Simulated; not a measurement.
Values are calculated unless marked as measured or tabulated.
All-electron atom: Lr LXV in [Ar] 3d10 4s1.75 4p6 4d3 4f0.25 (fractional occupations, a model configuration).

Code: a radial shooting solver on a logarithmic mesh with Libxc functionals. Model: scalar-relativistic Kohn-Sham, r2SCAN, spin-polarised, spherical densities, finite nucleus; open shells are filled with parallel spins first (spin-orbit coupling, left out, can overturn this in heavy ions); meta-GGA in the generalised Kohn-Sham scheme; Fermi nuclear charge, rms radius 5.95 fm (estimated from 0.836 A^(1/3) + 0.57 fm).

Energy parts (hartree):
| part | energy |
|---|---|
| total | -34032.1812 |
| kinetic | 43100.4180 |
| electron-nucleus | -82516.9243 |
| Hartree | 5804.7566 |
| exchange-correlation | -420.4315 |

Orbitals (lengths in bohr, moments of r in powers of bohr):
| orbital | occ. | eigenvalue (hartree) | <1/r> |
|---|---|---|---|
| 1s up | 1 | -5798.930 | 153.0 |
| 1s down | 1 | -5798.908 | 153.0 |
| 2s up | 1 | -1250.585 | 36.20 |
| 2s down | 1 | -1250.282 | 36.20 |
| 2p up | 3 | -1020.031 | 28.02 |
| 2p down | 3 | -1019.761 | 28.02 |
| 3s up | 1 | -427.5662 | 13.33 |
| 3s down | 1 | -427.4310 | 13.33 |
| 3p up | 3 | -364.2796 | 11.09 |
| 3p down | 3 | -364.1221 | 11.09 |
| 3d up | 5 | -320.2137 | 10.12 |
| 3d down | 5 | -319.9451 | 10.12 |
| 4s up | 1 | -201.0955 | 6.336 |
| 4s down | 0.75 | -200.2730 | 6.333 |
| 4p up | 3 | -178.0271 | 5.520 |
| 4p down | 3 | -177.2313 | 5.512 |
| 4d up | 3 | -160.3587 | 5.094 |
| 4d down | 0 | -159.5527 | 5.092 |
| 4f up | 0.25 | -146.1290 | 4.797 |
| 4f down | 0 | -145.4690 | 4.807 |

The highest occupied level is 4f up at -3976.4 eV. The configuration is held as typed, so some empty levels lie below it. Spin moment in Bohr magnetons: 3.5.

Cost: the calculation behind this took 0.19 s (wall time) on one thread (processor not recorded).
